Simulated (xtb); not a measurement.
Au₂ (SMILES [Au][Au]), singlet, from a rough starting geometry (GFN-xTB shapes and energies of metal compounds can be far from the true ones).

The xtb input:
```
$ xtb mol.xyz --gfn 2 --opt vtight --json

# file mol.xyz
2

Au     0.05737116    -0.03350242    -1.27675722
Au    -0.08331707     0.03689038     1.26034421
```

Q: What does this run give for the dipole moment, HOMO-LUMO gap, total energy at the end of the optimisation?

A: 
```yaml
dipole_moment: 0.00 D
HOMO-LUMO gap: 3.37 eV
total_energy_at_the_end_of_the_optimisation: -7.7461 Eh
```
